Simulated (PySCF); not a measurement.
Fill in the blanks.

Species: C7H8FPS.
Cartesian coordinates in Å at the PBE0-D3(BJ)/def2-SVP level; atoms count from 1:
```xyz
18
C7H8FPS angstrom
C      2.8369   -0.2162   -0.2243
C      1.6960    0.4918   -0.2188
C      0.3683   -0.0482   -0.0152
C     -0.8199    0.6245   -0.0376
C     -0.9991    2.0831   -0.2935
C     -2.0179   -0.1982    0.2091
C     -1.7551   -1.4919    0.4400
F     -2.6318   -2.4434    0.6789
P      0.0483   -1.8112    0.3410
S      0.6754   -3.2240   -0.8278
H      2.8443   -1.3028   -0.0976
H      3.7976    0.2769   -0.3866
H      1.7519    1.5734   -0.3817
H     -1.6397    2.2364   -1.1777
H     -1.5100    2.5644    0.5564
H     -0.0504    2.6048   -0.4653
H     -3.0260    0.2227    0.1962
H      0.3972   -1.9254    1.7208
```

```json
{"property": "point group", "level": "PBE0-D3(BJ)/def2-SVP", "value": "C1"}
{"property": "rotational constants A, B, C", "level": "PBE0-D3(BJ)/def2-SVP", "value": "1.101, 1.011, 0.562 GHz"}
{"property": "dipole moment", "level": "CAM-B3LYP/def2-SVPD", "value": "?"}
{"property": "HOMO energy", "level": "CAM-B3LYP/def2-SVPD", "value": "-7.77 eV"}
{"property": "LUMO energy", "level": "CAM-B3LYP/def2-SVPD", "value": "-1.28 eV"}
{"property": "lowest singlet excitation", "level": "TDDFT CAM-B3LYP/def2-SVPD", "value": "?"}
{"property": "strongest line among the 10 lowest singlet transitions", "level": "TDDFT CAM-B3LYP/def2-SVPD", "value": "?"}
{"property": "lowest triplet excitation (Tamm–Dancoff)", "level": "TDA CAM-B3LYP/def2-SVPD", "value": "?"}
{"property": "static isotropic polarisability", "level": "CAM-B3LYP/def2-SVPD", "value": "132.1 au"}
{"property": "vertical ionisation energy", "level": "ΔSCF CAM-B3LYP/def2-SVPD", "value": "?"}
{"property": "vertical electron affinity", "level": "ΔSCF CAM-B3LYP/def2-SVPD", "value": "0.80 eV"}
{"property": "electronic spatial extent ⟨r²⟩ about the centre of nuclear charge", "level": "CAM-B3LYP/def2-SVPD", "value": "?"}
{"property": "13C chemical shifts (computed TMS as zero) by class", "level": "GIAO PBE0/pcSseg-1", "value": "174.1 (C7), 147.7 (C4), 133.7 (C2), 129.7 (C3), 126.7 (C1), 123.1 (C6), 17.2 (C5) ppm"}
{"property": "1H chemical shifts (computed TMS as zero) by class", "level": "GIAO PBE0/pcSseg-1", "value": "?"}
{"property": "isotropic shieldings of nuclei other than C and H, by class", "level": "GIAO PBE0/pcSseg-1", "value": "302 (F8), 330 (P9), 779 (S10) ppm"}
```

Gas-phase values; electronic properties from PySCF, density fitting. The structure is a single PBE0-D3(BJ)/def2-SVP conformer in the gas phase; no vibrational or solvent corrections. NMR classes are plain means over equivalent atoms (diastereotopic ones count apart unless rotation or inversion swaps them), as if these changed places fast; in this geometry the members of some classes differ.

(1) The lowest triplet excitation (Tamm–Dancoff)?

(2) What is the electronic spatial extent ⟨r²⟩ about the centre of nuclear charge?

(3) The lowest singlet excitation?

(4) The 1H chemical shifts (computed TMS as zero) by class?

(5) What is the strongest line among the 10 lowest singlet transitions?

(6) The vertical ionisation energy?

(7) What is the dipole moment?

Results:

(1) 2.18 eV.

(2) 1975 bohr².

(3) 3.62 eV (343 nm, f = 0.057).

(4) 7.68 (H18), 6.62 (H13), 6.60 (H11), 5.89 (H17), 5.55 (H12), 1.97 (H14/H15/H16) ppm.

(5) S6 at 5.91 eV (210 nm, f = 0.086).

(6) 8.31 eV.

(7) 5.40 D.

With B = h/(8π²I), that is 505.379 GHz u Å² over I, the principal moments of inertia are 459.1, 499.7 and 900.0 u Å² (most abundant isotopes); the inertial defect Ic − Ia − Ib is -58.8 u Å² (zero for a rigid planar frame, negative otherwise). The principal polarisabilities are 89.6, 137.4 and 169.5 au; their mean is the isotropic value. No computed singlet falls in the visible range (750 to 380 nm, 1.65 to 3.26 eV); S1 lies 0.36 eV above its blue end. In atomic units the dipole is 2.12 e·bohr (1 au = 2.5417 D). From the two ΔSCF values, the fundamental gap I − A is 7.51 eV and the Mulliken electronegativity (I + A)/2 is 4.56 eV. The polarisability is 19.58 Å³ as a volume (1 au = 0.148185 Å³), or 1.47 au for each of the 90 electrons.

Wall times with 18 atoms in the input: PBE0/pcSseg-1 NMR shielding, 50 s; PBE0-D3(BJ)/def2-SVP geometry optimisation, 2.5 min; TDDFT CAM-B3LYP/def2-SVPD, 9.8 min. They ran on one thread of Intel Xeon Platinum 8488C. The times give a sense of scale, and aren't a controlled comparison. The hosts were shared, so the times are rough.
